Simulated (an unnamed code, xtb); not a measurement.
# Two structures of BCaGaH2

Structure X is a triplet given by its coordinates and structure Y is `[BH]1[Ca][GaH]1`, a singlet. Both are isolated molecules in the gas phase, relaxed with B3LYP-D3(BJ)/6-311G**.

X (Å):

```xyz
5

B    -0.0865   -0.1474    2.2213
Ca    0.2109    1.1228    0.1331
Ga    2.0017    0.2964    2.6492
H    -1.1056   -0.0985    1.5378
H    -0.2523   -0.7728    3.2389
```

Close contacts (Å): B1–Ca2 2.46, B1–Ga3 2.18, Ca2–Ga3 3.20, B1–H4 1.23, B1–H5 1.21, Ca2–H4 2.28.

Y (Å):

```yaml
atoms:
  - { symbol: B, position_ang: [1.2806, -0.1158, 2.1041] }
  - { symbol: Ca, position_ang: [0.8889, 0.1400, 4.4989] }
  - { symbol: Ga, position_ang: [2.4895, -1.5765, 2.5191] }
  - { symbol: H, position_ang: [1.5446, 1.0676, 2.1169] }
  - { symbol: H, position_ang: [2.8078, -3.1076, 2.4396] }
```

Problem. Estimate which is lower in electronic energy at CCSD(T)/def2-TZVPP, and by roughly how much.

Solution. The CCSD(T)/def2-TZVPP calculation puts structure X lower, by 0.403 eV.

The same difference at several levels:

| level | geometry | E(Y) − E(X) (eV) | departure from the last row (eV) | job, with rough time for the two |
| --- | --- | --- | --- | --- |
| B3LYP-D3(BJ)/6-311G** | B3LYP-D3(BJ)/6-311G** | +0.715 | +0.312 | optimisation, 86 s |
| HF/def2-TZVPP | B3LYP-D3(BJ)/6-311G** | +1.790 | +1.387 | part of the CCSD(T) run |
| MP2/def2-TZVPP | B3LYP-D3(BJ)/6-311G** | +0.266 | −0.136 | part of the CCSD(T) run |
| CCSD(T)/def2-TZVPP | B3LYP-D3(BJ)/6-311G** | +0.403 |  | single point, 2.8 min |

The levels shown agree on the order. The largest departure from CCSD(T)/def2-TZVPP is that of HF/def2-TZVPP, 1.387 eV. Levels run at GFN2-xTB geometries aren't shown. The triplet state of X needn't be its ground state.

With harmonic frequencies from B3LYP-D3(BJ)/6-311G** (ideal gas, rigid rotor, one conformer each, 298.15 K, 1 atm): the zero-point term adds −0.044 eV; ΔH is +0.353 and ΔG +0.414 eV.

The T1 diagnostic of structure Y is large, so the coupled-cluster value is less sure. Open shells are spin-unrestricted. The correlated steps freeze 15 core orbitals; the filled d shell of Ga is correlated; the last core shell of Ca is correlated, in a basis made for valence electrons. ΔG holds the spin degeneracy. Mirror images aren't counted in ΔG. Codes used: unnamed code; the last row on 2 threads of Arm Neoverse V1 on a shared host.
